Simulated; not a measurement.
Input (CCSD(T)/aug-cc-pVDZ):

Input:
```yaml
crystal:
  periodic: [false, false, false]
  atoms:
    - {symbol: C, position_ang: [1.54950262, 0.03541386, -0.03666936]}
    - {symbol: C, position_ang: [0.07274314, 0.11773600, 0.06451624]}
    - {symbol: C, position_ang: [-0.96170164, 0.80437000, 0.49431824]}
    - {symbol: C, position_ang: [-1.13702037, -0.61306389, -0.30810985]}
    - {symbol: H, position_ang: [1.94832719, -0.87013057, 0.44491615]}
    - {symbol: H, position_ang: [1.89228484, 0.00110116, -1.08181019]}
    - {symbol: H, position_ang: [2.02253847, 0.90412733, 0.44170104]}
    - {symbol: H, position_ang: [-1.47315837, -1.50156545, 0.24513677]}
    - {symbol: H, position_ang: [-1.53113469, -0.60026836, -1.33427542]}
basis:
  gaussian:
    orbitals: aug-cc-pVDZ
total_charge: -1
magnetization: {spin_polarized: false}
correlation: {method: ccsd_t, electrons: outside_noble_gas}
output: {forces: true}
```

Output:

```
Functional definition: HF
integrals: 0.33 GiB planned
1375 factors; integrals over basis functions are off by at most 6.4e-4 eV
mean field: 0.51 GiB planned
mean field evaluation 1: about -4194.8401 eV, gradient 2.6e1 eV
mean field evaluation 2: about -4194.8403 eV, gradient 2.6e1 eV
mean field evaluation 4: about -4197.2633 eV, gradient 4.3e0 eV
mean field evaluation 8: about -4197.3378 eV, gradient 6.0e-2 eV
mean field evaluation 16: about -4197.2631 eV, gradient 4.3e0 eV
mean field -4197.33783156 eV, -154.2493202519 hartree, gradient 1.8e-6 eV, S^2 0.000000; 0 other end points of the search recorded, 0 dependent functions left out
4 core orbitals not correlated
reference -4197.33783156 eV, -154.2493202519 hartree; 11, 11 occupied and 122, 122 virtual orbitals, 1375 factors
densities: 1.88 GiB planned
second order -15.68513349 eV of doubles, -0.00000000 eV of singles
coupled cluster: 0.98 GiB planned
cycle   1  -16.05528001 eV  change   -3.7e-1 eV  update   9.9e-2
cycle   2  -16.51140409 eV  change   -4.6e-1 eV  update   3.1e-2
cycle   3  -16.61868912 eV  change   -1.1e-1 eV  update   1.8e-2
cycle   4  -16.61850933 eV  change    1.8e-4 eV  update   6.4e-3
cycle   5  -16.61710075 eV  change    1.4e-3 eV  update   4.4e-3
cycle   6  -16.61786962 eV  change   -7.7e-4 eV  update   2.1e-3
cycle   7  -16.61729895 eV  change    5.7e-4 eV  update   1.1e-3
cycle   8  -16.61697792 eV  change    3.2e-4 eV  update   5.0e-4
cycle   9  -16.61707906 eV  change   -1.0e-4 eV  update   2.2e-4
cycle  10  -16.61714316 eV  change   -6.4e-5 eV  update   9.7e-5
cycle  11  -16.61706976 eV  change    7.3e-5 eV  update   4.6e-5
cycle  12  -16.61709701 eV  change   -2.7e-5 eV  update   2.1e-5
cycle  13  -16.61710186 eV  change   -4.9e-6 eV  update   9.9e-6
cycle  14  -16.61710526 eV  change   -3.4e-6 eV  update   4.1e-6
perturbative correction -0.74188999 eV, -0.0272639544 hartree
the calculation of the forces begins
Total energy: -4214.69682681 eV, -154.8872515612 hartree
Atom 0 at     1.549503     0.035414    -0.036669 Å, force     0.263717    -0.052630    -0.039714 eV/Å
Atom 1 at     0.072743     0.117736     0.064516 Å, force     1.542799    -0.526200    -0.356910 eV/Å
Atom 2 at    -0.961702     0.804370     0.494318 Å, force    -1.430963     1.286945     0.786927 eV/Å
Atom 3 at    -1.137020    -0.613064    -0.308110 Å, force    -0.478996    -0.457984    -0.243768 eV/Å
Atom 4 at     1.948327    -0.870131     0.444916 Å, force     0.118851    -0.344141     0.198970 eV/Å
Atom 5 at     1.892285     0.001101    -1.081810 Å, force     0.096737    -0.000356    -0.403472 eV/Å
Atom 6 at     2.022538     0.904127     0.441701 Å, force     0.160154     0.371931     0.206365 eV/Å
Atom 7 at    -1.473158    -1.501565     0.245137 Å, force    -0.124763    -0.315809     0.236019 eV/Å
Atom 8 at    -1.531135    -0.600268    -1.334275 Å, force    -0.147537     0.038245    -0.384416 eV/Å
Dipole moment:     0.894069    -0.568670    -0.357333 e Å
```
